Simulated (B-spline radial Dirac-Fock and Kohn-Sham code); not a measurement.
# Magnetic form factor of the 3d shell of Md⁷⁸⁺

System: Md⁷⁸⁺, configuration [Ar] 3d5.

The run's input, task.json:

```json
{"items": [{
  "Z": 101,
  "q": 78,
  "cfg": [[1, 0, 2], [2, 0, 2], [2, 1, 6], [3, 0, 2], [3, 1, 6], [3, 2, 5]],
  "A": 258,
  "rrms": 5.8921,
  "do": ["scatter"],
  "s": [0.0, 0.05, 0.1, 0.15, 0.2, 0.25, 0.3, 0.35, 0.4, 0.45, 0.5, 0.6, 0.7, 0.8, 0.9, 1.0, 1.1, 1.2, 1.4, 1.6, 1.8, 2.0, 2.5, 3.0, 3.5, 4.0, 5.0, 6.0],
  "pz": [0, 0.1, 0.2, 0.3, 0.4, 0.5, 0.6, 0.8, 1.0, 1.2, 1.4, 1.6, 1.8, 2.0, 2.5, 3.0, 4.0, 5.0, 7.0, 10.0, 15.0, 20.0, 30.0, 40.0, 60.0, 100.0],
  "hv_scatter": [2000, 5000, 8047.8, 10000, 17479.3, 20000, 50000, 100000]
}]}
```

Run with: `python xray_run.py task.json out`

These are calculated numbers from a radial B-spline solver; the model is relativistic Hartree-Fock (Dirac-Fock) wave functions, averaged over the configuration. ⟨j_K⟩ is the integral of the 3d radial density with the spherical Bessel function j_K(4πsr), s = sin θ/λ.

| s (Å⁻¹) | ⟨j0⟩ | ⟨j2⟩ | ⟨j4⟩ |
| --- | --- | --- | --- |
| 0 | 1.0000 | 0.0000 | 0.0000 |
| 0.05 | 0.9997 | 0.0001 | 0.0000 |
| 0.1 | 0.9989 | 0.0005 | 0.0000 |
| 0.15 | 0.9974 | 0.0010 | 0.0000 |
| 0.2 | 0.9954 | 0.0018 | 0.0000 |
| 0.25 | 0.9929 | 0.0028 | 0.0000 |
| 0.3 | 0.9898 | 0.0041 | 0.0000 |
| 0.35 | 0.9861 | 0.0055 | 0.0000 |
| 0.4 | 0.9819 | 0.0072 | 0.0000 |
| 0.45 | 0.9771 | 0.0091 | 0.0000 |
| 0.5 | 0.9719 | 0.0112 | 0.0001 |
| 0.6 | 0.9597 | 0.0160 | 0.0001 |
| 0.7 | 0.9456 | 0.0215 | 0.0002 |
| 0.8 | 0.9295 | 0.0277 | 0.0003 |
| 0.9 | 0.9117 | 0.0346 | 0.0005 |
| 1 | 0.8921 | 0.0421 | 0.0008 |
| 1.1 | 0.8710 | 0.0501 | 0.0011 |
| 1.2 | 0.8484 | 0.0585 | 0.0015 |
| 1.4 | 0.7995 | 0.0764 | 0.0027 |
| 1.6 | 0.7465 | 0.0951 | 0.0045 |

Radial moments of the shell: ⟨r²⟩ = 0.01549, ⟨r⁴⟩ = 0.0004020, ⟨r⁶⟩ = 1.570e-05 in powers of bohr.
